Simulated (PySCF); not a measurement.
**Bh⁷³⁺: ionisation energy**

Bh⁷³⁺ [Ar] 3d10 4s2 4p4 (3P) → Bh⁷⁴⁺ [Ar] 3d10 4s2 4p3 (4S), as a difference of total energies. Calculation: PySCF 2.14, in an uncontracted even-tempered set (17 s from 13 bohr⁻², ratio 2.5; 14 p from 17 bohr⁻², ratio 2.5; 7 d from 30 bohr⁻², ratio 2.5; 4 f from 83 bohr⁻², ratio 2.7; 4 g from 120 bohr⁻², ratio 2.7); scalar relativity by spin-free X2C-1e. Correlated levels: outer shells: [Ne] frozen; virtual orbitals above 40 to 60 times the deepest correlated orbital energy dropped. The calculations carry no spin-orbit coupling.

| method | ionisation energy (eV) |
| --- | --- |
| UHF | 5918.6 |
| LDA | 5923.1 |
| PBE | 5922.5 |
| PBE0 | 5922.0 |
| r2SCAN | 5921.3 |
| r2SCANh | 5921.3 |
| PW91 | 5923.3 |
| MP2 (outer shells) | 5920.4 |
| SCS-MP2 (outer shells) | 5920.4 |

Spin-orbit coupling is strong in these open shells (close to jj coupling). The scalar numbers leave it out and a first-order estimate fails, so it can dominate the gap to the real levels.

Breit and QED terms and the two-electron picture change are absent.

For comparison: 5740 ± 90 eV (theoretical estimate listed by NIST; NIST Atomic Spectra Database, ionization energies).
